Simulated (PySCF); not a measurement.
Static polarisabilities and like-pair C6 coefficients by linear response at CAM-B3LYP/def2-SVPD (PySCF, frozen core in the response, non-relativistic, gas phase), PBE0-D3(BJ)/def2-SVP geometries, one conformer each; atomic units unless stated.

```json
{"label": "P", "species": "`CCCC(C)=S`", "α": "84.6", "C6": "2770"}
{"label": "Q", "species": "`CCSC1CC1`", "α": "80.4", "C6": "2648"}
{"label": "R", "species": "`C[C@@H]1CCCSS1`", "α": "97.4", "C6": "3826"}
{"label": "S", "species": "`C=CSCCC`", "α": "83.2", "C6": "2731"}
{"label": "T", "species": "`CCC1CSC1`", "α": "79.1", "C6": "2602"}
```

**Question.** Estimate the unlike-pair coefficients by the rule C6(AB) = 2·C6(AA)·C6(BB) / [C6(AA)·αB/αA + C6(BB)·αA/αB], and compare with the geometric mean, for PQ, PR, PT, QR, QS, QT, RS and RT.

**Answer.** 
```tsv
pair	combination rule	geometric mean	ratio
PQ	2707	2708	1.000
PR	3254	3255	1.000
PT	2683	2685	0.999
QR	3182	3183	1.000
QS	2689	2689	1.000
QT	2625	2625	1.000
RS	3232	3232	1.000
RT	3155	3155	1.000
```

The rule is exact for one-pole polarisabilities and never exceeds the geometric mean; the two meet where both partners have the same effective excitation energy. These unlike-pair values are estimates, not computed integrals.

Time and hardware: 5 timed runs behind this (TDDFT CAM-B3LYP/def2-SVPD; inputs of 16 to 17 atoms) took 35 to 94 s of wall time each (median 57 s), on one thread of Arm Neoverse V1 or Intel Xeon Platinum 8559C (where recorded). Some hosts were shared with other jobs, which can slow a run.
